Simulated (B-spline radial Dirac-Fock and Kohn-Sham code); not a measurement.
Auger parameter of einsteinium: the K level and its strongest K-LL line

Level of theory: Dirac-Fock (average of configuration) total-energy differences with a finite nucleus, the Breit interaction including its frequency dependence, and self-energy and vacuum-polarisation corrections; a radial B-spline solver. The modified Auger parameter α′ is the binding energy plus the kinetic energy of the Auger electron; it does not depend on the energy zero. For free ions it tends to fall with charge, since less charge screens the final holes.

| species | configuration | binding 1s (eV) | Auger line | kinetic (eV) | α′ (eV) |
| --- | --- | --- | --- | --- | --- |
| Es | [Rn] 5f11 7s2 | 138397.0 | L2L3 J=2 | 91756.1 | 230153.1 |
| Es | [Rn] 5f11 6d2 | 138395.5 | L2L3 J=2 | 91759.9 | 230155.4 |
| Es⁺ | [Rn] 5f11 7s1 | 138404.2 | L2L3 J=2 | 91747.7 | 230151.9 |
| Es²⁺ | [Rn] 5f11 | 138412.5 | L2L3 J=2 | 91738.4 | 230150.9 |
| Es³⁺ | [Rn] 5f10 | 138429.7 | L2L3 J=2 | 91718.5 | 230148.2 |
| Es³⁺ (Watson 1.6 Å) | [Rn] 5f10 | 138402.9 | L2L3 J=2 | 91745.4 | 230148.3 |
| Es⁴⁺ | [Rn] 5f9 | 138448.5 | L2L3 J=2 | 91697.0 | 230145.5 |
| Es⁴⁺ (Watson 1.6 Å) | [Rn] 5f9 | 138412.6 | L2L3 J=2 | 91733.0 | 230145.6 |
| Es⁴⁺ (Watson 2.4 Å) | [Rn] 5f9 | 138424.5 | L2L3 J=2 | 91721.0 | 230145.5 |
| Es⁵⁺ | [Rn] 5f8 | 138468.8 | L2L3 J=2 | 91674.2 | 230142.9 |
| Es⁶⁺ | [Rn] 5f7 | 138490.4 | L2L3 J=2 | 91650.0 | 230140.4 |
| Es⁷⁺ | [Rn] 5f6 | 138513.2 | L2L3 J=2 | 91624.6 | 230137.8 |

Values without a named source are computed, but for edge energies of neutral atoms, which are taken from tables.

Time and hardware: 3 of the runs behind this took 60 to 96 s of wall time each, on one thread of various Arm Neoverse and Intel Xeon processors. The hosts were shared with other jobs, which can slow a run.
